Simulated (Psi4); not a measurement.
Al₂Br₂Cl₄, singlet, geometry from GFN2-xTB (such geometries of metal compounds can be far from the true shape); B3LYP/STO-3G run with Psi4.

The Psi4 input:
```
memory 2 GB

molecule {
0 1
Al    1.71715213    0.00333849   -0.11548338
Al   -1.68837501   -0.00361759    0.12500865
Br   -0.02291585    1.78139618   -0.45752693
Cl    2.08897660    0.00004350    1.87081272
Cl    2.81622403    0.01114722   -1.80459514
Br   -0.01360795   -1.78373263   -0.45021681
Cl   -1.77749826    0.00983099    2.14378603
Cl   -3.01360150   -0.01850979   -1.39326023
}

set {
  basis sto-3g
  scf_type pk
  puream true
  d_convergence 1e-8
  dft_radial_points 99
  dft_spherical_points 590
}

energy('b3lyp')
print_variables()
```

Question: What does Psi4 print? Leave out banner, timings and long lists.

Answer: 
```
   => Loading Basis Set <=

    Name: STO-3G
    Role: ORBITAL
    Keyword: BASIS

         ---------------------------------------------------------
                                   SCF
               by Justin Turney, Rob Parrish, Andy Simmonett
                          and Daniel G. A. Smith
                              RKS Reference
         ---------------------------------------------------------

  ==> Geometry <==

    Molecular point group: c1
    Full point group: C1

    Geometry (in Angstrom), charge = 0, multiplicity = 1:

       Center              X                  Y                   Z               Mass
    ------------   -----------------  -----------------  -----------------  -----------------
         AL           1.711794828418     0.003634445893     0.006276829592    26.981538530000
         AL          -1.693732311582    -0.003321634107     0.246768859592    26.981538530000
         BR          -0.028273151582     1.781692135893    -0.335766720408    78.918337600000
         CL           2.083619298418     0.000339455893     1.992572929592    34.968852682000
         CL           2.810866728418     0.011443175893    -1.682834930408    34.968852682000
         BR          -0.018965251582    -1.783436674107    -0.328456600408    78.918337600000
         CL          -1.782855561582     0.010126945893     2.265546239592    34.968852682000
         CL          -3.018958801582    -0.018213834107    -1.271500020408    34.968852682000

  Running in c1 symmetry.

  Rotational constants: A =      0.01700  B =      0.01118  C =      0.01110 [cm^-1]
  Rotational constants: A =    509.51590  B =    335.25022  C =    332.77424 [MHz]
  Nuclear repulsion = 1823.005386322852701

  Charge       = 0
  Multiplicity = 1
  Electrons    = 164
  Nalpha       = 82
  Nbeta        = 82

  ==> Algorithm <==

  SCF Algorithm Type is PK.
  DIIS enabled.
  MOM disabled.
  Fractional occupation disabled.
  Guess Type is SAD.
  Energy threshold   = 1.00e-06
  Density threshold  = 1.00e-08
  Integral threshold = 1.00e-12

  ==> Primary Basis <==

  Basis Set: STO-3G
    Blend: STO-3G
    Number of shells: 46
    Number of basis functions: 90
    Number of Cartesian functions: 92
    Spherical Harmonics?: true
    Max angular momentum: 2

  ==> DFT Potential <==

   => LibXC <=

    Version 7.1.2
    S. Lehtola, C. Steigemann, M. J. T. Oliveira, and M. A. L. Marques,  SoftwareX 7, 1–5 (2018) (10.1016/j.softx.2017.11.002)

   => Composite Functional: B3LYP <=

[...]
   @RKS iter   3: -7392.25528263535125   -3.78088e-01   1.32430e-04 ADIIS/DIIS
   @RKS iter   4: -7392.25541776186037   -1.35127e-04   4.55271e-05 DIIS
   @RKS iter   5: -7392.25543919598113   -2.14341e-05   7.56151e-06 DIIS
   @RKS iter   6: -7392.25543984714204   -6.51161e-07   4.09688e-07 DIIS
   @RKS iter   7: -7392.25543984878459   -1.64255e-09   1.61807e-07 DIIS
   @RKS iter   8: -7392.25543984906562   -2.81034e-10   5.67095e-09 DIIS
  Energy and wave function converged.

  ==> Post-Iterations <==

   Electrons on quadrature grid:
      Ntotal   =  164.0000051854 ; deviation = 5.185e-06

    Orbital Energies [Eh]
    ---------------------

    Doubly Occupied:

[...]
      82A     -0.245038

    Virtual:

[...]
    Final Occupation by Irrep:
              A
    DOCC [    82 ]
    NA   [    82 ]
    NB   [    82 ]

  @RKS Final Energy: -7392.25543984906562

   => Energetics <=

    Nuclear Repulsion Energy =           1823.0053863228527007
    One-Electron Energy =              -13950.3788073958276073
    Two-Electron Energy =                5003.7440765431783802
    DFT Exchange-Correlation Energy =    -268.6260953192696093
    Empirical Dispersion Energy =           0.0000000000000000
    VV10 Nonlocal Energy =                  0.0000000000000000
    Total Energy =                      -7392.2554398490656240

Computation Completed

Properties will be evaluated at   0.000000,   0.000000,   0.000000 [a0]

Properties computed using the SCF density matrix

 Multipole Moments:

 ------------------------------------------------------------------------------------
     Multipole            Electronic (a.u.)      Nuclear  (a.u.)        Total (a.u.)
 ------------------------------------------------------------------------------------

 L = 1.  Multiply by 2.5417464519 to convert [e a0] to [Debye]
 Dipole X            :         -0.3038077            0.2964733           -0.0073344
 Dipole Y            :         -0.0124910            0.0110272           -0.0014638
 Dipole Z            :         -4.2835429            4.1689427           -0.1146002
 Magnitude           :                                                    0.1148440

 ------------------------------------------------------------------------------------

  Variable Map:
  ----------------------------------------------------------------------------
[...]
  Array Variable Map:
  ----------------------------------------------------------------------------
[...]
[...]
```
